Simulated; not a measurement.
Question: Species: Am LI. Configuration: [Kr] 4d9. All-electron calculation, Dirac Kohn-Sham, PBE, spin-unpolarised, spherical densities, finite nucleus; open shells are shared between the two j in proportion to 2j + 1; Fermi nuclear charge, rms radius 5.9048 fm. Program: a radial shooting solver on a logarithmic mesh with Libxc functionals. Some entries of the table are withheld. Estimate them.

| orbital | occ. | eigenvalue (hartree) | <r> (bohr) |
|---|---|---|---|
| 1s1/2 | 2 | -4686.660 | 0.01302 |
| 2s1/2 | 2 | -959.2039 | 0.05379 |
| 2p1/2 | 2 | (1) | 0.04333 |
| 2p3/2 | 4 | (2) | 0.05397 |
| 3s1/2 | 2 | -310.2732 | 0.1393 |
| 3p1/2 | 2 | -297.0451 | 0.1304 |
| 3p3/2 | 4 | -257.9694 | 0.1488 |
| 3d3/2 | 4 | -237.2092 | 0.1281 |
| 3d5/2 | 6 | -229.4014 | 0.1334 |
| 4s1/2 | 2 | -137.1519 | 0.2853 |
| 4p1/2 | 2 | (3) | 0.2807 |
| 4p3/2 | 4 | (4) | 0.3093 |
| 4d3/2 | 3.6 | (5) | (6) |
| 4d5/2 | 5.4 | (7) | (8) |

Answer: 
(1) 2p1/2 eigenvalue (hartree): -930.1454
(2) 2p3/2 eigenvalue (hartree): -764.9828
(3) 4p1/2 eigenvalue (hartree): -131.1699
(4) 4p3/2 eigenvalue (hartree): -118.8174
(5) 4d3/2 eigenvalue (hartree): -109.5429
(6) 4d3/2 <r> (bohr): 0.2973
(7) 4d5/2 eigenvalue (hartree): -107.0938
(8) 4d5/2 <r> (bohr): 0.3050

The run behind this took 0.09 s of wall time on one thread (processor not recorded).
